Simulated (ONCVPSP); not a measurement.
# PBEsol ONCV dataset for Al (Z = 13), scalar-relativistic all-electron reference.

- Element: aluminium
- Generator: ONCVPSP 4.0.1
- Type: optimised norm-conserving Vanderbilt (ONCV)
- Functional: PBEsol
- Relativity: scalar-relativistic
- Frozen core: [Ne]
- Valence charge: 3
- Reference configuration: 3s2 3p1
- Partial waves: 3s: rc 1.95 bohr, ncon 3, nbas 7, qcut 3.7 1/bohr, local; 3p: rc 2.35 bohr, ncon 4, nbas 7, qcut 3.1 1/bohr, 1 projector
- Local potential: the s channel
- Core correction: Teter function, fcfact 6, rcfact 1.2

Calculated quality:

```
Cutoffs needed             : 5.3 Ha and 7.7 Ha (the cutoffs (Ha) at which the residual kinetic energy of the hardest occupied pseudo-wave falls to 1 and 0.1 mHa per electron)
Ghost test                 : no bound ghost flagged; no localised positive-energy state flagged
Largest excitation error   : -5.5 meV (all-electron minus pseudo) for 3s0 3p3, out of 4 test configurations
rms error of d²Exc/dni dnj : 1.59 mHa without and 0.06 mHa with the model core
```

Generation and tests took about 1.7 s on one core of a shared server CPU.
